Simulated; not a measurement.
The numbers below are computed, except where a source is named.
Pm II, 60 electrons, occupied as [Xe] 4f6 (not the ground configuration).

Level of theory: Dirac Kohn-Sham, PBE, spin-unpolarised, spherical densities, finite nucleus; open shells fill j = l - 1/2 first; Fermi nuclear charge, rms radius 4.962 fm (a radial shooting solver on a logarithmic mesh with Libxc functionals).

Energy parts (eV):
| part | energy |
|---|---|
| total | -272829.06 |
| kinetic | 294980.14 |
| electron-nucleus | -667502.97 |
| Hartree | 105948.19 |
| exchange-correlation | -6254.42 |

Orbitals (lengths in bohr, moments of r in powers of bohr; r(max) is where P^2 peaks; r(90%) holds 90 % of the orbital's charge):
orbital  occ.  eigenvalue (eV)      <r^4>  r(90%)   r(max)      <r^2>  small-component weight
1s1/2       2        -44974.72  1.418e-06  0.0419  0.01479  0.0007317                5.13e-02
2s1/2       2        -7308.815  0.0002288   0.153  0.08396    0.01150                1.12e-02
2p1/2       2        -6921.672  0.0001427   0.136  0.06370   0.008390                1.13e-02
2p3/2       4        -6361.411  0.0001825   0.144  0.06924   0.009636                1.05e-02
3s1/2       2        -1593.036   0.009085   0.382   0.2388    0.07745                3.50e-03
3p1/2       2        -1426.980   0.008351   0.375   0.2258    0.07254                3.45e-03
3p3/2       4        -1314.308    0.01005   0.393   0.2376    0.07982                3.24e-03
3d3/2       4        -1025.651   0.007462   0.366   0.1898    0.06446                3.12e-03
3d5/2       6        -1001.229   0.007903   0.371   0.1932    0.06651                3.06e-03
4s1/2       2        -316.3932     0.2304   0.853   0.5526     0.3976                1.09e-03
4p1/2       2        -253.2454     0.2671   0.886   0.5592     0.4220                1.02e-03
4p3/2       4        -228.7384     0.3210   0.928   0.5846     0.4625                9.50e-04
4d3/2       4        -124.9344     0.4865    1.03   0.5987     0.5445                7.92e-04
4d5/2       6        -120.5929     0.5169    1.05   0.6070     0.5610                7.73e-04
4f5/2       6          -3.1928      49.67    2.38   0.6418      2.670                3.60e-04
4f7/2       0          -2.7844      82.50    2.61   0.6475      3.239                3.46e-04
5s1/2       2         -43.6780      8.708    2.11    1.301      2.409                2.21e-04
5p1/2       2         -27.2558      15.82    2.46    1.433      3.162                1.70e-04
5p3/2       4         -24.1834      20.15    2.61    1.512      3.558                1.52e-04

The highest occupied level is 4f5/2 at -3.193 eV. The density falls to 0.001 e/bohr^3 at r = 3.94 bohr. The electron density at the nucleus is 4.927e+05 e/bohr^3. Summed over all electrons, <r^2> = 51.78 bohr^2, which gives a Langevin (diamagnetic) susceptibility term of -41 x 10^-6 cm^3/mol.

The run behind this needed 0.19 s of wall time on one thread (processor not recorded).
